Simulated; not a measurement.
Task: Species: Ra3+. Configuration: [Hg] 6p5 (the NIST ground configuration). Method: Dirac Kohn-Sham, LDA (Slater exchange, Perdew-Wang correlation), spin-unpolarised, spherical densities, point nucleus; open shells are shared between the two j in proportion to 2j + 1; speed of light set to 1370.36 atomic units (10 times the physical value, a model run); computed with a radial shooting solver on a logarithmic mesh with Libxc functionals. Some entries of the table are withheld. Estimate them.

orbital     occ.  eigenvalue (eV)  <r^2> (bohr^2)  r(max) (bohr)
1s1/2          2        -91625.76       0.0003941        0.01139
2s1/2          2        -15753.10        0.006072        0.06177
2p1/2          2        -15218.87        0.004461        0.04779
2p3/2          4        -15195.93        0.004472        0.04786
3s1/2          2        -3911.306         0.03691         0.1676
3p1/2          2        -3652.089         0.03374         0.1571
3p3/2          4        -3646.965         0.03380         0.1572
3d3/2          4        -3161.839         0.02569         0.1227
3d5/2          6        -3160.429         0.02570         0.1228
4s1/2          2        -964.6371             (1)            (2)
4p1/2          2        -847.3141          0.1709         0.3651
4p3/2          4        -846.0286          0.1712         0.3654
4d3/2          4        -627.8695             (3)         0.3538
4d5/2          6        -627.5502             (4)         0.3539
4f5/2          6        -327.4737          0.1702         0.3039
4f7/2          8        -327.3861          0.1702         0.3039
5s1/2          2        -217.9064          0.7499         0.7712
5p1/2          2        -174.4879          0.8320         0.7998
5p3/2          4        -174.2023          0.8333         0.8005
5d3/2          4         -99.8688             (5)         0.8777
5d5/2          6         -99.8128             (6)         0.8780
6s1/2          2         -50.5728           3.733          1.684
6p1/2    1.66667              (7)           4.675          1.855
6p3/2    3.33333              (8)           4.683          1.856

Result: 
(1) 4s1/2 <r^2> (bohr^2): 0.1694
(2) 4s1/2 r(max) (bohr): 0.3680
(3) 4d3/2 <r^2> (bohr^2): 0.1726
(4) 4d5/2 <r^2> (bohr^2): 0.1726
(5) 5d3/2 <r^2> (bohr^2): 1.098
(6) 5d5/2 <r^2> (bohr^2): 1.099
(7) 6p1/2 eigenvalue (eV): -38.6455
(8) 6p3/2 eigenvalue (eV): -38.5982

Cost: the calculation behind this took 0.19 s of wall time on one thread (processor not recorded).
